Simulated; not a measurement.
Geometry optimisation, DFT PBE-D3(BJ), scalar-relativistic, plane waves, PAW.

input.yaml

```yaml
crystal:
  lattice:
    - [7.67918, 0.0, 0.0]
    - [3.83959, 6.650365, 0.0]
    - [0.0, 0.0, 19.418765]
  atoms:
    - { symbol: H, position: [0.16666666, 0.16666666, 0.05149658] }
    - { symbol: H, position: [0.66666664, 0.16666666, 0.05149658] }
    - { symbol: H, position: [0.16666666, 0.66666663, 0.05149658] }
    - { symbol: H, position: [0.66666664, 0.66666663, 0.05149658] }
    - { symbol: Si, position: [0.16666666, 0.16666666, 0.12874145] }
    - { symbol: Si, position: [0.66666664, 0.16666666, 0.12874145] }
    - { symbol: Si, position: [0.16666666, 0.66666663, 0.12874145] }
    - { symbol: Si, position: [0.66666664, 0.66666663, 0.12874145] }
    - { symbol: Si, position: [-0.16666666, 0.33333332, 0.16910205] }
    - { symbol: Si, position: [0.33333332, 0.33333332, 0.16910205] }
    - { symbol: Si, position: [-0.16666666, 0.83333329, 0.16910205] }
    - { symbol: Si, position: [0.33333332, 0.83333329, 0.16910205] }
    - { symbol: Si, position: [-0.16666666, 0.33333332, 0.29018385] }
    - { symbol: Si, position: [0.33333332, 0.33333332, 0.29018385] }
    - { symbol: Si, position: [-0.16666666, 0.83333329, 0.29018385] }
    - { symbol: Si, position: [0.33333332, 0.83333329, 0.29018385] }
    - { symbol: Si, position: [0.0, 0.0, 0.33054445] }
    - { symbol: Si, position: [0.49999998, 0.0, 0.33054445] }
    - { symbol: Si, position: [0.0, 0.49999997, 0.33054445] }
    - { symbol: Si, position: [0.49999998, 0.49999997, 0.33054445] }
    - { symbol: Hf, position: [0.91666663, 0.66666663, 0.47061515] }
    - { symbol: Cl, position: [1.27777772, 0.27777776, 0.39646007] }
    - { symbol: Cl, position: [0.94026868, 0.37095415, 0.52069866] }
    - { symbol: Cl, position: [1.18873711, 0.69033969, 0.52069866] }
    - { symbol: Cl, position: [0.91666663, 0.66666663, 0.60038653] }
basis:
  ecutwfc: 420.0
kpoints:
  mp_grid: { grid: [2, 2, 1] }
hamiltonian:
  xc: pbe
  dispersion: d3bj
  pseudopotentials: { kind: paw, paw: { folder: soft_1 } }
scf:
  occupations: { method: fermi_dirac, width: 0.02 }
  lower_state_search: "off"
relax:
  f_tol: 0.03
  max_steps: 60
  adjacent_minimum: "off"
  constraints: [{ sites: [0, 1, 2, 3, 4, 5, 6, 7] }]
```

Command:

```bash
$ dft run input.yaml --threads 2 --pin off --max-ram 5120MiB --backend cpu --events-out ev --progress --plain --runs-dir out
```

Where does it end, and by what steps?

The run converged. The force dipped under the threshold on the way, but the program's further checks kept it going. Limits of this set-up: coarse k mesh, slab without dipole correction. After 38 steps the energy has fallen by 7.922 eV; Cl25 moved furthest, 3.17 Å. Parted: Si14–Cl22 (2.19 → 3.84 Å), Si19–Cl22 (2.34 → 3.68 Å). Joined: Si17–Hf21 (4.00 → 2.85 Å), Si20–Cl24 (4.24 → 2.28 Å).

```tsv
step	energy less start (eV)	largest force component (eV/Å)	accepted
0	0.0000	3.791	yes
2	-3.0517	1.680	yes
4	-4.8114	1.827	yes
6	-5.8820	1.042	yes
8	-6.6756	0.793	yes
10	-7.1050	0.251	yes
12	-7.2494	0.104	yes
14	-7.3401	0.083	yes
16	-7.4561	0.142	yes
18	-7.6280	0.222	yes
20	-7.7681	0.192	yes
22	-7.8042	0.070	yes
24	-7.8091	0.039	yes
26	-7.8135	0.096	yes
28	-7.8550	0.315	yes
30	-7.9059	0.158	yes
32	-7.9174	0.112	yes
34	-7.9210	0.045	yes
36	-7.9220	0.018	yes
38	-7.9223	0.011	yes
```

```xyz
25
Lattice="7.6792 0.0000 0.0000 3.8396 6.6504 0.0000 0.0000 0.0000 19.4188" Properties=species:S:1:pos:R:3
H 1.920 1.108 1.000
H 5.759 1.108 1.000
H 3.840 4.434 1.000
H 7.679 4.434 1.000
Si 1.920 1.108 2.500
Si 5.759 1.108 2.500
Si 3.840 4.434 2.500
Si 7.679 4.434 2.500
Si -0.006 2.220 3.369
Si 3.838 2.204 3.257
Si 1.916 5.544 3.144
Si 5.770 5.550 3.255
Si 0.051 2.187 5.813
Si 3.767 2.242 5.613
Si 2.021 5.486 5.416
Si 5.706 5.595 5.608
Si -0.058 -0.080 6.553
Si 3.942 -0.056 6.152
Si 1.955 3.420 6.555
Si 5.712 3.355 6.274
Hf 10.526 5.009 8.747
Cl 12.104 -0.340 8.381
Cl 9.655 3.415 10.230
Cl 12.821 3.687 8.453
Cl 11.431 6.590 10.223
```

Whether the end is a true minimum wasn't checked by a vibrational analysis.

The run took 6.7 min on 2 threads of Arm Neoverse V1, on a shared host, peak memory 1.4 GiB.
